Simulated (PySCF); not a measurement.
Identify the unknown among the candidates.

All candidates are C4H13NSSi.

- 1H NMR: chemical shifts (computed TMS as zero) by class: 5.54 (2 H), 2.95 (1 H), 2.82 (3 H), 1.51 (6 H), -0.36 (1 H) ppm [GIAO PBE0/pcSseg-1]
- Rotational structure: rotational constants A, B, C: 3.916, 0.809, 0.794 GHz [GFN2-xTB]
- Dipole: 1.09 D [PBE0/pcSseg-1]
- 13C NMR: chemical shifts (computed TMS as zero) by class: 40.2 (1 C), 32.1 (1 C), 29.7 (2 C) ppm [GIAO PBE0/pcSseg-1]
- NMR, other nuclei: isotropic shieldings of nuclei other than C and H, by class: 264 (1 N), 384 (1 Si), 594 (1 S) ppm [GIAO PBE0/pcSseg-1]

The electronic properties come from PySCF, for the isolated species, density fitting. Levels stand in brackets. Isolated species at its GFN2-xTB geometry (one conformer only). GFN2-xTB frequencies show an imaginary mode (27i cm⁻¹), so this geometry is no minimum at that level. NMR values are class means; diastereotopic atoms form classes of their own.

Question: Which candidate is it?
A. `CN[SiH2]SC(C)C`
B. `CC(C)(CN)[SiH2]S`
C. `CC[C@@H](C)N[SiH2]S`

Answer: A. It is `CN[SiH2]SC(C)C`. Numbering: `[CH3:1][NH:2][SiH2:3][S:4][CH:5]([CH3:6])[CH3:7]`. Its formula, C4H13NSSi, gives 0 degrees of unsaturation, so no ring and no π bond. 4 carbons fall into 3 classes; from least to most shielded: sp3 carbon bound to sulfur [C5] (40.2 ppm), N-methyl carbon [C1] (32.1 ppm), methyl carbon [C6/C7] (29.7 ppm, 2 C). Hydrogen classes from least to most shielded: 2 H on an SiH2 silicon, Si3 (5.54 ppm), 1 H on an sp3 carbon bound to sulfur, C5 (2.95 ppm), 3 H on an N-methyl carbon, C1 (2.82 ppm), 6 H on 2 methyl carbons, C6/C7 (1.51 ppm), 1 H on a silicon-bound nitrogen, N2 (-0.36 ppm). The other shieldings belong to: 264 ppm, silicon-bound nitrogen [N2]; 384 ppm, SiH2 silicon [Si3]; 594 ppm, sulfur bonded to C and Si [S4]. The optimised geometry has point group C1 and is an asymmetric top.

The others, at the same levels:
- `CC(C)(CN)[SiH2]S` fails: its computed 13C shifts are 59.2 (1 C), 28.1 (1 C), 25.4 (2 C) ppm, 1H shifts are 4.74 (2 H), 2.91 (2 H), 1.20 (6 H), 0.74 (2 H), -0.05 (1 H) ppm and rotational constant A is 2.243 GHz (against 3.916 GHz).
- `CC[C@@H](C)N[SiH2]S` fails: it has 4 carbon classes against 3; its computed 13C shifts are 53.0 (1 C), 37.6 (1 C), 29.1 (1 C), 14.0 (1 C) ppm, 1H shifts are 5.29 (1 H), 5.21 (1 H), 2.33 (1 H), 1.51 (1 H), 1.20 (3 H), 1.14 (3 H), 0.85 (1 H), 0.41 (1 H), -0.39 (1 H) ppm and rotational constant A is 2.796 GHz (against 3.916 GHz).

Each candidate is one conformer, not necessarily the lowest. Dipoles, sizes and rotational constants follow the conformer. The torsions of the flexible species, by atom-mapped SMILES:
- `[CH3:1][NH:2][SiH2:3][S:4][CH:5]([CH3:6])[CH3:7]`: C1–N2–Si3–S4 174°, N2–Si3–S4–C5 173°, Si3–S4–C5–C6 62°
- `[CH3:1][C:2]([CH3:3])([CH2:4][NH2:5])[SiH2:6][SH:7]`: C1–C2–C4–N5 -173°, C1–C2–Si6–S7 165°, H–N5–C4–C2 -62°, H–N5–C4–C2 178°, H–S7–Si6–C2 -173°
- `[CH3:1][CH2:2][C@@H:3]([CH3:4])[NH:5][SiH2:6][SH:7]`: C1–C2–C3–C4 174°, C2–C3–N5–Si6 145°, C3–N5–Si6–S7 -177°, H–S7–Si6–N5 57°

Timing: 3 timed runs behind this (PBE0/pcSseg-1 NMR shielding; inputs of 20 atoms) needed 42 to 64 s of wall time each, on one thread of Arm Neoverse N1 or Arm Neoverse V1. The hosts were shared with other jobs.
